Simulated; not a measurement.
Pulling on the Cd1–F2 bond in CdF2 (SMILES [F][Cd][F]) (multiplicity 1 held, fragments rigid). Energies count from the point at 1.933 Å.
Geometry at that point (charge 0, multiplicity 1):
```xyz
3

Cd     0.0000     0.0000     0.0000
F      0.0000     0.0000    -1.9335
F      0.0000     0.0000     1.9335
```

Restricted levels (R-, RO-) in cc, def2 and unpolarised 6-31G sets keep to the state of the molecule at rest. Unrestricted levels (U-) break spin symmetry where that is lower. Active spaces are followed from a long bond inwards. Curves can end on different states.

Cores are frozen in the correlated methods.

Codes used: the program with Gaussian orbitals. Each number belongs to the level named beside it. In def2 rows elements past Kr take small-core potentials, without spin–orbit coupling.

| level | energy at R = 6.187 Å (kJ/mol) |
|---|---|
| R-HF/def2-SVP | 747.1 |
| U-HF/def2-SVP | 253.3 |
| U-CCSD/def2-SVP | 390.4 |
| R-CCSD(T)/def2-SVP | -307.8 |
| CASSCF(6,4)/def2-SVP | 319.1 |
| SC-NEVPT2 on CASSCF(6,4)/def2-SVP | ? |
| FIC-NEVPT4(SD) on CASSCF(6,4)/def2-SVP | 392.9 |
| FIC-MRCISD on CASSCF(6,4)/def2-SVP | ? |
| FIC-MRCISD+Q on CASSCF(6,4)/def2-SVP | 393.9 |

The negative R-CCSD(T) value is a failure of restricted coupled cluster, whose curve turns over as the bond breaks, and is not the true energy of the stretched bond.

Q: Fill in the missing entries.

A: 
- SC-NEVPT2 on CASSCF(6,4)/def2-SVP, energy at R = 6.187 Å (kJ/mol): 407.7
- FIC-MRCISD on CASSCF(6,4)/def2-SVP, energy at R = 6.187 Å (kJ/mol): 381.1

Doubts at one or more of the structures used: a restricted determinant that unrestricted orbitals would lower (R-HF/def2-SVP, R-CCSD(T)/def2-SVP); a spin-contaminated determinant (U-HF/def2-SVP, U-CCSD/def2-SVP); other coupled-cluster roots lie near (R-CCSD(T)/def2-SVP); T1 above 0.05 (R-CCSD(T)/def2-SVP); active orbitals that take no part (CASSCF(6,4)/def2-SVP, SC-NEVPT2 on CASSCF(6,4)/def2-SVP, FIC-NEVPT4(SD) on CASSCF(6,4)/def2-SVP, FIC-MRCISD on CASSCF(6,4)/def2-SVP, FIC-MRCISD+Q on CASSCF(6,4)/def2-SVP).
